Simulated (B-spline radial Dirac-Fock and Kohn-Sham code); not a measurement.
# Compton profile of Lr²⁹⁺

System: Lr²⁹⁺, configuration [Xe] 4f14 5d6.

The run's input, task.json:

```json
{"items": [{
  "Z": 103,
  "q": 29,
  "cfg": [[1, 0, 2], [2, 0, 2], [2, 1, 6], [3, 0, 2], [3, 1, 6], [3, 2, 10], [4, 0, 2], [4, 1, 6], [4, 2, 10], [4, 3, 14], [5, 0, 2], [5, 1, 6], [5, 2, 6]],
  "A": 266,
  "rrms": 5.9465,
  "do": ["scatter"],
  "s": [0.0, 0.05, 0.1, 0.15, 0.2, 0.25, 0.3, 0.35, 0.4, 0.45, 0.5, 0.6, 0.7, 0.8, 0.9, 1.0, 1.1, 1.2, 1.4, 1.6, 1.8, 2.0, 2.5, 3.0, 3.5, 4.0, 5.0, 6.0],
  "pz": [0, 0.1, 0.14, 0.21, 0.3, 0.43, 0.62, 0.89, 1.3, 1.9, 2.7, 3.8, 5.5, 8.0, 12.0, 17.0, 24.0, 34.0, 50.0, 71.0, 100.0],
  "hv_scatter": [1000, 8047.8, 10000, 17479.3, 20000, 30000, 50000, 200000]
}]}
```

Launch: `python xray_run.py task.json out`

These are calculated numbers from a radial B-spline solver; the model is the impulse approximation on Dirac-Fock densities. pz is in atomic units of momentum; subshell profiles are per electron, for a selection of subshells; open shells are spread over both j values by their weights.

```
  pz   J total   J 3p3/2   J 4d3/2   J 4f5/2   J 5d5/2
   0     3.880    0.0328    0.0486    0.0377    0.0987
0.43     3.867    0.0328    0.0486    0.0377    0.0987
0.62     3.853    0.0328    0.0486    0.0377    0.0987
0.89     3.823    0.0328    0.0486    0.0377    0.0987
 1.3     3.755    0.0328    0.0486    0.0377    0.0985
 1.9     3.601    0.0328    0.0486    0.0377    0.0970
 2.7     3.299    0.0327    0.0485    0.0377    0.0897
 3.8     2.790    0.0325    0.0477    0.0377    0.0657
 5.5     2.140    0.0315    0.0439    0.0369    0.0236
   8     1.585    0.0281    0.0309    0.0327   0.00725
  12    0.9264    0.0191   0.00998    0.0198   0.00458
  17    0.5033   0.00835   0.00245   0.00754  0.000850
  24    0.2533   0.00218   0.00206   0.00161  0.000569
  34    0.1142   0.00146   0.00101  0.000187  0.000279
  50   0.04222  0.000925  0.000176  9.52e-06  4.34e-05
  71   0.01626  0.000275  2.05e-05    < 1e-6  4.26e-06
 100  0.006499  5.15e-05  1.88e-06    < 1e-6    < 1e-6
```

J(0) = 3.880. The 5p3/2 subshell gives the largest part, 13 %.

Mean momentum ⟨p⟩ by subshell (a.u.): 1s1/2 142, 2s1/2 50.0, 2p1/2 64.2, 2p3/2 47.3, 3s1/2 24.1, 3p1/2 28.7, 3p3/2 23.6, 3d3/2 28.4, 3d5/2 27.0, 4s1/2 13.1, 4p1/2 14.8, 4p3/2 12.8, 4d3/2 14.4, 4d5/2 13.9, 4f5/2 15.4, 4f7/2 15.2, 5s1/2 7.31, 5p1/2 7.96, 5p3/2 7.16, 5d3/2 7.72, 5d5/2 7.51.
